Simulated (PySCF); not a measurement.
The aim was a calculation of CH5Si, charge +1, singlet, geometry from GFN2-xTB (a state made from the parent by changing its charge) with CCSD/6-31G* run with PySCF.

Input for PySCF:
```python
from pyscf import gto, scf, cc

mol = gto.Mole()
mol.atom = '''
C    -1.19476327   -0.17728813   -0.00476788
Si    0,65173023    0.09563058    0.00161264
H    -1.69142313    0.43023253   -0.76799749
H    -1.45326107   -1.22436311   -0.19855561
H    -1.64389183    0.09463170    0.95500504
H     1.23079025    1.43340636    0.03633281
H     1.60214217   -1.00900686   -0.01875446
'''
mol.basis = '6-31g*'
mol.charge = 1
mol.verbose = 4
mol.build()

mf = scf.RHF(mol)
mf.kernel()

mycc = cc.CCSD(mf)
mycc.kernel()
print('E(CCSD) = %.10f' % mycc.e_tot)
```

Output, abridged:

```
cycle = 6  E_corr(CCSD) = -0.439978345029957  dE = -0.000116813179  norm(t1,t2) = 7.33675
cycle = 7  E_corr(CCSD) = -0.441467877131888  dE = -0.0014895321  norm(t1,t2) = 5.49444
cycle = 8  E_corr(CCSD) = -0.437774327163872  dE = 0.00369354997  norm(t1,t2) = 0.480703
cycle = 9  E_corr(CCSD) = -0.450851219147481  dE = -0.013076892  norm(t1,t2) = 4.88249
cycle = 10  E_corr(CCSD) = -0.447232664221663  dE = 0.00361855493  norm(t1,t2) = 48.7846
cycle = 11  E_corr(CCSD) = -0.444213631547631  dE = 0.00301903267  norm(t1,t2) = 1.33342
cycle = 12  E_corr(CCSD) = -0.444195473063047  dE = 1.81584846e-05  norm(t1,t2) = 1.11604
cycle = 13  E_corr(CCSD) = -0.444182168603331  dE = 1.33044597e-05  norm(t1,t2) = 2.15886
cycle = 14  E_corr(CCSD) = -0.434787241262799  dE = 0.00939492734  norm(t1,t2) = 5.70297
cycle = 15  E_corr(CCSD) = -0.434703713239712  dE = 8.35280231e-05  norm(t1,t2) = 52.1741
cycle = 16  E_corr(CCSD) = -0.437785220238765  dE = -0.003081507  norm(t1,t2) = 181.33
cycle = 17  E_corr(CCSD) = -0.442253718797062  dE = -0.00446849856  norm(t1,t2) = 280.811
cycle = 18  E_corr(CCSD) = -0.442164369788693  dE = 8.93490084e-05  norm(t1,t2) = 164.053
cycle = 19  E_corr(CCSD) = -0.44122334408932  dE = 0.000941025699  norm(t1,t2) = 330.01
cycle = 20  E_corr(CCSD) = -0.380997916833747  dE = 0.0602254273  norm(t1,t2) = 1720.59
cycle = 21  E_corr(CCSD) = -0.454000478451354  dE = -0.0730025616  norm(t1,t2) = 11575
cycle = 22  E_corr(CCSD) = -0.413115261213268  dE = 0.0408852172  norm(t1,t2) = 18272.7
cycle = 23  E_corr(CCSD) = -0.44106808108151  dE = -0.0279528199  norm(t1,t2) = 30782.8
cycle = 24  E_corr(CCSD) = -0.439395618855853  dE = 0.00167246223  norm(t1,t2) = 22897.1
cycle = 25  E_corr(CCSD) = -0.440924173997036  dE = -0.00152855514  norm(t1,t2) = 116494
cycle = 26  E_corr(CCSD) = 0.118423138210453  dE = 0.559347312  norm(t1,t2) = 546934
cycle = 27  E_corr(CCSD) = -0.382157926018344  dE = -0.500581064  norm(t1,t2) = 6.82849e+07
cycle = 28  E_corr(CCSD) = -0.157001313583049  dE = 0.225156612  norm(t1,t2) = 6.23138e+07
cycle = 29  E_corr(CCSD) = -0.134972691052329  dE = 0.0220286225  norm(t1,t2) = 6.05625e+07
cycle = 30  E_corr(CCSD) = 0  dE = 0.134972691  norm(t1,t2) = 2.85587e+07
cycle = 31  E_corr(CCSD) = 0  dE = 0  norm(t1,t2) = 0.719692
cycle = 32  E_corr(CCSD) = 0  dE = 0  norm(t1,t2) = 0.719692
Traceback (most recent call last):
  File "site-packages/pyscf/lib/diis.py", line 261, in extrapolate
  File "site-packages/numpy/linalg/_linalg.py", line 451, in solve
  File "site-packages/numpy/linalg/_linalg.py", line 144, in _raise_linalgerror_singular
numpy.linalg.LinAlgError: Singular matrix

During handling of the above exception, another exception occurred:

Traceback (most recent call last):
  File "input.py", line 22, in <module>
    mycc.kernel()
  File "site-packages/pyscf/cc/ccsd.py", line 1088, in kernel
  File "site-packages/pyscf/cc/ccsd.py", line 1103, in ccsd
  File "site-packages/pyscf/cc/ccsd.py", line 91, in kernel
  File "site-packages/pyscf/cc/ccsd.py", line 1215, in run_diis
  File "site-packages/pyscf/lib/diis.py", line 237, in update
  File "site-packages/pyscf/lib/diis.py", line 262, in extrapolate
AttributeError: module 'numpy.linalg' has no attribute 'linalg'
```

What went wrong, and how is it mended?

A coordinate of atom 2 has a decimal comma. PySCF reads the comma as a separator and puts Si at x = 0, y = 65173023 Å. The SCF does not converge in 50 cycles, the CCSD amplitudes built on it diverge, and DIIS stops on a singular matrix. The final `AttributeError` comes only from PySCF's error handler using a name that this NumPy version lacks. Mend: use a decimal point.
```diff
-Si    0,65173023    0.09563058    0.00161264
+    Si    0.65173023    0.09563058    0.00161264
```
The mended run converges to -329.63052 Eh.
